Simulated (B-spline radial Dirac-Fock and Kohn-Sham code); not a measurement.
Compton profile of Fm⁷⁷⁺

System: the Fm⁷⁷⁺ ion in the configuration [Ar] 3d5.

Calculated with a radial finite-basis atomic code, using the impulse approximation on relativistic Hartree-Fock (Dirac-Fock) wave functions, averaged over the configuration. pz is in atomic units of momentum; subshell profiles are per electron, for a selection of subshells; open shells are spread over both j values by their weights.

```
 pz   J total  J 1s1/2   J 2p1/2   J 3d5/2
  0    0.5217  0.00647    0.0110    0.0212
  1    0.5204  0.00646    0.0110    0.0212
1.2    0.5199  0.00646    0.0110    0.0212
1.4    0.5192  0.00646    0.0110    0.0212
1.6    0.5185  0.00646    0.0110    0.0212
1.8    0.5176  0.00646    0.0110    0.0212
  2    0.5167  0.00646    0.0110    0.0212
2.5    0.5139  0.00646    0.0110    0.0212
  3    0.5104  0.00645    0.0110    0.0212
  4    0.5016  0.00644    0.0110    0.0212
  5    0.4902  0.00643    0.0110    0.0212
  7    0.4602  0.00640    0.0110    0.0211
 10    0.4009  0.00633    0.0109    0.0205
 15    0.2908  0.00616    0.0106    0.0176
 20    0.2019  0.00594   0.00999    0.0126
 30    0.1044  0.00538   0.00789   0.00446
 40   0.05907  0.00471   0.00551   0.00129
 60   0.02223  0.00337   0.00225  0.000115
100  0.005800  0.00154  0.000387  2.55e-06
```

J(0) = 0.5217. The 3p3/2 subshell gives the largest part, 24 %.

Mean momentum ⟨p⟩ by subshell (a.u.): 1s1/2 132, 2s1/2 47.1, 2p1/2 60.5, 2p3/2 46.0, 3s1/2 24.1, 3p1/2 28.4, 3p3/2 24.2, 3d3/2 28.8, 3d5/2 27.6.
